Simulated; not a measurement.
Reaction (formal hydrolysis of a Zn–C bond): `C[S][Zn][CH3]` + H₂O → `C[S][Zn][OH]` + CH₄

Calculated with an electronic-structure code (gas phase, PBE0-D4/def2-TZVP geometries, no zero-point term in ΔE). CCSD(T)/CBS adds triple-zeta CCSD(T) − MP2 to the extrapolated MP2 energy (def2 sets, frozen cores). This one scheme is used for every species. Functionals use def2-TZVPP. Scalar relativity is left out up to krypton. One conformer a species, not always the lowest.

```tsv
level	ΔE (kJ/mol)	difference from CCSD(T)/CBS
PBE-D4	-52.8	3.7
r2SCAN-D4	-59.4	-2.9
PBE0-D4	-50.6	5.9
ωB97X-V	-58.8	-2.3
ωB97M-V	-53.7	2.8
PBE	-54.1	2.4
HF/def2-TZVPP	-68.2	-11.7
MP2/def2-TZVPP	-54.3	2.2
CCSD/def2-TZVPP	-56.3	0.2
CCSD(T)/def2-TZVPP	-55.0	1.5
HF/def2-QZVPP	-71.7	-15.2
MP2/def2-QZVPP	-56.4	0.1
SCS-MP2/def2-QZVPP	-61.2	-4.7
HF/CBS(def2)	-72.2	-15.7
MP2/CBS(def2)	-55.8	0.7
CCSD/CBS(def2)	-57.8	-1.3
CCSD(T)/CBS	-56.5	0
```

Largest T1 diagnostic among the species: 0.015.

In def2-TZVPP, CCSD(T) changes the Hartree–Fock value by +13.1 kJ/mol (the triples alone add +1.3 kJ/mol) and MP2 changes it by +13.8 kJ/mol.

CCSD(T)/CBS has its own doubt, a few kJ/mol, so smaller differences from it don't rank the levels.

Wall-clock times of runs on species here (3 to 10 atoms): CCSD(T)/def2-TZVPP single point (2 runs), 0.3 to 0.55 s each on 2 threads; PBE0-D4/def2-TZVP relaxation (4 runs), 0.8 to 35 s each on 2 to 4 threads. They ran on Arm Neoverse V2 or Intel Xeon Platinum 8488C (where recorded). Some hosts were shared, so the times are rough. The program was a development build.
